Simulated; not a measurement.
C2H10InNSi (`C[NH][In]([CH3])[SiH3]`). Total charge 0; spin multiplicity 1. In: def2 effective core potential.

```xyz
15

C     1.4248   -0.2682   -2.0167
N     1.3441   -0.4697   -0.5912
In   -0.1786   -0.0379    0.6644
C     0.2371   -0.5459    2.7126
Si   -2.2311    1.0106   -0.4581
H     1.5847   -1.2046   -2.5688
H     0.4912    0.1628   -2.3883
H     2.2306    0.4214   -2.3040
H     2.1850   -0.8781   -0.2120
H    -0.4993   -1.2612    3.0823
H     1.2314   -0.9859    2.7973
H     0.1896    0.3448    3.3411
H    -2.3772    2.4406   -0.0634
H    -3.4818    0.3102   -0.0506
H    -2.1507    0.9612   -1.9446
```

Q: What are the harmonic wavenumbers in cm⁻¹ at PBE0-D4/def2-TZVP (finite differences of forces, unscaled)? (Estimate.)

A: Computed: 33, 40, 74, 96, 97, 117, 145, 256, 289, 415, 457, 477, 506, 544, 684, 711, 856, 940, 942, 1079, 1131, 1142, 1192, 1382, 1449, 1451, 1454, 1480, 1509, 2198, 2207, 2212, 2985, 3022, 3059, 3091, 3149, 3156, 3601.

Q: Is this a minimum?

A: Yes, all 39 modes are real.

Q: Give the ideal-gas thermochemistry at 298.15 K and 1 bar (rigid rotor, harmonic oscillator; point group C1, symmetry number 1).

A: Zero-point energy 296.8 kJ/mol; H(298) − E = 327.7 kJ/mol; entropy 445.0 J/(mol·K), of which translation 174.4, rotation 120.2, vibration 150.4; G(298) − E = 195.0 kJ/mol. Modes under 100 cm⁻¹ are hindered rotations or soft bends, so the harmonic entropy is rough.

Q: And at 400, 500, 600, 800 and 1000 K?

A: 
| T (K) | H − E (kJ/mol) | S (J/mol/K) | G − E (kJ/mol) |
| --- | --- | --- | --- |
| 400 | 344.5 | 493.3 | 147.2 |
| 500 | 363.4 | 535.3 | 95.7 |
| 600 | 384.3 | 573.4 | 40.2 |
| 800 | 431.1 | 640.6 | -81.3 |
| 1000 | 483.2 | 698.6 | -215.4 |

Wall-clock times of runs on this molecule (15 atoms): PBE0-D4/def2-TZVP relaxation, 3.4 min; PBE0-D4/def2-TZVP vibrational analysis, 5 min. They ran on 4 threads of Intel Xeon Platinum 8488C. The hosts were shared, and the program was a development build.
